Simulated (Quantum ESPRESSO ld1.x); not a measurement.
At, configuration [Xe] 4f14 5d9.75 6s2 6p5 7p0.25 (fractional occupations, a model configuration).

Calculated with ld1.x of Quantum ESPRESSO 7.5: scalar-relativistic Kohn-Sham, LDA (Slater exchange, Perdew-Zunger correlation), spin-polarised, spherical densities, point nucleus; open shells are filled with parallel spins first.

Energy parts (hartree):
| part | energy |
|---|---|
| total | -22855.598 |
| kinetic | 26122.633 |
| electron-nucleus | -57287.654 |
| Hartree | 8708.519 |
| exchange-correlation | -399.096 |

Orbitals (lengths in bohr, moments of r in powers of bohr; <r^-3> diverges for s and p1/2; r(max) is where P^2 peaks):
orbital  occ.  eigenvalue (hartree)      <r^2>    r(max)   <r^-3>       <r^4>
1s up       1              -3523.31  0.0003251  0.009299        -   2.952e-07
1s down     1              -3523.31  0.0003251  0.009299        -   2.952e-07
2s up       1              -638.883   0.004911   0.05433        -  0.00004197
2s down     1              -638.882   0.004911   0.05433        -  0.00004197
2p up       3              -543.419   0.004239   0.04557    34170  0.00003572
2p down     3              -543.418   0.004239   0.04557    34170  0.00003572
3s up       1              -155.956    0.03153    0.1533        -    0.001497
3s down     1              -155.955    0.03153    0.1533        -    0.001497
3p up       3              -128.886    0.03297    0.1543     8034    0.001701
3p down     3              -128.884    0.03297    0.1543     8034    0.001701
3d up       5              -102.545    0.02733    0.1257    952.2    0.001305
3d down     5              -102.543    0.02733    0.1257    952.2    0.001305
4s up       1              -36.7912     0.1490    0.3435        -     0.03191
4s down     1              -36.7892     0.1490    0.3435        -     0.03191
4p up       3              -27.9268     0.1716    0.3637     2020     0.04325
4p down     3              -27.9248     0.1716    0.3637     2020     0.04324
4d up       5              -18.0696     0.1906    0.3685    213.8     0.05671
4d down     5              -18.0673     0.1906    0.3685    213.8     0.05669
4f up       7              -7.27734     0.2071    0.3270    45.02     0.08085
4f down     7              -7.27476     0.2071    0.3270    45.03     0.08077
5s up       1              -6.97575     0.6938    0.7350        -      0.6852
5s down     1              -6.96794     0.6935    0.7349        -      0.6846
5p up       3              -4.40658     0.8987    0.8186    414.2       1.181
5p down     3              -4.39782     0.8981    0.8185    414.5       1.179
5d up       5              -1.56298      1.437    0.9639    31.33       3.338
5d down  4.75              -1.55207      1.433    0.9635    31.41       3.315
6s up       1              -0.80043      4.180     1.699        -       26.32
6s down     1              -0.78199      4.181     1.697        -       26.41
6p up       3              -0.31516      7.436     2.135    43.26       90.12
6p down     2              -0.29723      7.563     2.136    42.78       94.21
6d up       0              -0.00721      261.0     13.56  0.04553      115900
6d down     0              -0.00440      337.9     15.15  0.02437      195600
7s up       0              -0.05624      50.28     5.072        -        4484
7s down     0              -0.05091      51.80     5.144        -        4799
7p up    0.25              -0.02007      165.1     10.50   0.9627       43130
7p down     0              -0.01627      184.2     10.93   0.8704       54770

The highest occupied level is 7p up at -0.546 eV. The configuration is held as typed, so some empty levels lie below it. Summed over all electrons, <r^2> = 114.5 bohr^2, which gives a Langevin (diamagnetic) susceptibility term of -90.7 x 10^-6 cm^3/mol. Spin moment in Bohr magnetons: 1.5.

Cost: the calculation behind this took 1.1 s on one thread (processor not recorded).
